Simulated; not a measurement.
One change: `B[Se]C=O` becomes `C[SiH2][Se]C=O`.

PBE0-D4/def2-TZVP geometries, multiplicity 1. Each molecule was computed in one conformer, which needn't be the lowest.

Scalar relativity is left out up to krypton.

```tsv
property	`B[Se]C=O`
LUMO energy (PBE/def2-TZVPP) / eV	-3.00
size of the dipole moment (ωB97M-V/def2-TZVPP) / D	1.85
HOMO energy (PBE/def2-TZVPP) / eV	-6.60
HOMO–LUMO gap (B3LYP/def2-TZVPP) / eV	5.50
HOMO–LUMO gap (PBE0/def2-TZVPP) / eV	5.91
HOMO energy (PBE0/def2-TZVPP) / eV	-7.94
```

Q: Give the same properties after the change, and the shifts. (An estimate is asked.)

A: The calculation gave: 
| property | `C[SiH2][Se]C=O` | shift |
| --- | --- | --- |
| LUMO energy (PBE/def2-TZVPP) / eV | -2.12 | 0.88 |
| size of the dipole moment (ωB97M-V/def2-TZVPP) / D | 3.65 | 1.80 |
| HOMO energy (PBE/def2-TZVPP) / eV | -6.28 | 0.32 |
| HOMO–LUMO gap (B3LYP/def2-TZVPP) / eV | 5.84 | 0.34 |
| HOMO–LUMO gap (PBE0/def2-TZVPP) / eV | 6.30 | 0.39 |
| HOMO energy (PBE0/def2-TZVPP) / eV | -7.36 | 0.58 |

With PBE0 the HOMO rises by 0.58 eV and the LUMO rises by 0.95 eV, so the gap widens by about 0.37 eV. PBE moves the HOMO by 0.32 eV and ωB97M-V by 0.66 eV. Dipoles are sizes alone; their direction can turn.

B3LYP here is the variant with VWN-RPA as its local correlation; programs differ in this.

Spin–orbit coupling is left out; it splits and shifts lone-pair levels of the heavy atoms by tenths of an eV.

Positive LUMOs are unbound, so they and the gaps depend on the basis.

Wall times of runs on species here (7 to 11 atoms): PBE0-D4/def2-TZVPP single point (2 runs), 4.1 to 4.2 s each on 2 to 4 threads; wB97M-V/def2-TZVPP single point (2 runs), 15 s each on 2 to 4 threads; B97M-V/def2-TZVPP single point, 15 s on 2 threads; PBE0-D4/def2-TZVP relaxation (2 runs), 36 to 52 s each on 2 to 4 threads; PBE0-D4/def2-TZVP vibrational analysis, 2.1 min on 2 threads. The processor was Arm Neoverse V1. The hosts were shared, and the program was a development build.
